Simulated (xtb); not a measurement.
Si(H)(Me)2(Cl) (C₂H₇ClSi), SMILES C[SiH](C)Cl. All values are semi-empirical tight-binding results from xtb (GFN2-xTB unless named), good for trends rather than for accurate numbers. Geometry: GFN2-xTB.

Computed properties:
```json
{
 "point_group_as_xtb_finds_it": "Cs",
 "orbital_gap": "6.34 eV",
 "dipole_moment": "2.25 D",
 "zero_point_energy": "52.1 kcal/mol",
 "G − E(el) at 298.15 K (modified RRHO)": "32.5 kcal/mol",
 "static polarisability (D4 model)": "67.8 bohr³",
 "solvation energy, GFN2-xTB/ALPB(water)": "-1.3 kcal/mol",
 "solvation energy, GFN2-xTB/ALPB(dmso)": "-4.4 kcal/mol"
}
```
